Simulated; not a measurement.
The numbers below are computed, except where a source is named.
Q: Valence configurations of Lr I (all share [Rn]). Code: a radial shooting solver on a logarithmic mesh with Libxc functionals. Model: scalar-relativistic Kohn-Sham, PBE, spin-polarised, spherical densities, point nucleus; open shells are filled with parallel spins first (spin-orbit coupling, left out, can overturn this in heavy ions). Order these by energy: 5f14 7p3; 5f12 6d1 7s2 7p2; 5f13 6d1 7s2 7p1; 5f14 7s2 7p1; 5f13.5 6d0.5 7s2 7p1; 5f14 6d1 7s1 7p1; 5f14 7s1 7p2; 5f13 7s2 7p2; 5f14 6d1 7s2; 5f13.5 7s2 7p1.5.

A: From the lowest, in eV above it: 5f14 6d1 7s2 0.000; 5f14 7s2 7p1 0.574; 5f14 6d1 7s1 7p1 3.438; 5f14 7s1 7p2 4.583; 5f13.5 6d0.5 7s2 7p1 6.655; 5f13.5 7s2 7p1.5 7.529; 5f14 7p3 9.714; 5f13 6d1 7s2 7p1 13.581; 5f13 7s2 7p2 16.200; 5f12 6d1 7s2 7p2 33.838. NIST lists [Rn] 5f14 7s2 7p1 as the ground configuration; this level of theory puts 5f14 6d1 7s2 lower, by 0.574 eV. The energies are those of spherical high-spin densities, not of single terms.

Cost: 10 timed runs behind this took 0.43 to 0.46 s of wall time each (median 0.45 s), on one thread (processor not recorded).
